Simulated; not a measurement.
**One step, several reactants**

1,2-elimination: in every member these bonds form or tighten: F–H; these break or loosen: B–F, H–N. Only the spectator groups change.

Gas-phase electronic energies, without zero-point energy, by CCSD(T) at an estimated basis limit (MP2 extrapolated from triple and quadruple zeta, plus CCSD(T) − MP2 in triple zeta); the program, def2-TZVPP and QZVPP, frozen cores, on PBE0-D4/def2-TZVP structures. Extrapolation: Hartree–Fock as exp(−7.88 √X), correlation as X^−2.97. All energies, in eV, count from the reactant; the end structure is reached by relaxing down from the saddle. Brackets give SMILES, or, where every atom is bracketed, only which atoms are joined. Steps whose reference was doubtful or whose search ended elsewhere are left out.

| reactants | products | saddle | end structure |
| --- | --- | --- | --- |
| BNH₃F ([NH2][BH][F]) | BNH₂ ([BH][NH]) + HF | ? | 2.565 |
| BNH₂F₂ ([NH2][B]([F])[F]) | BNHF ([NH][B][F]) + HF | 3.599 | 3.186 |
| CH₄BF₂N ([CH3][NH][B]([F])[F]) | CH₃BFN ([CH3][N][B][F]) + HF | 3.628 | 3.100 |
| CH₅BFN ([CH3][B]([NH2])[F]) | CH₄BN ([CH3][B][NH]) + HF | 3.173 | 2.461 |

Q: What is the height of the saddle for BNH₃F ([NH2][BH][F])? (An estimate is asked for; the value comes from the calculation.)

A: The calculation gives: 3.253 eV relative to the reactant, between the members at 3.173 and 3.599.

No T1 diagnostic of these runs exceeds 0.015.

For scale, one of the runs: CCSD(T)/def2-TZVPP, 211 basis functions, launched by `dft run in.yaml --threads 4 --pin off --events-out ev --progress --plain --max-ram 9574MiB`. Hardware: 4 CPU threads of an Intel Xeon, shared host. Wall time 94 s; peak host memory 3.3 GiB.
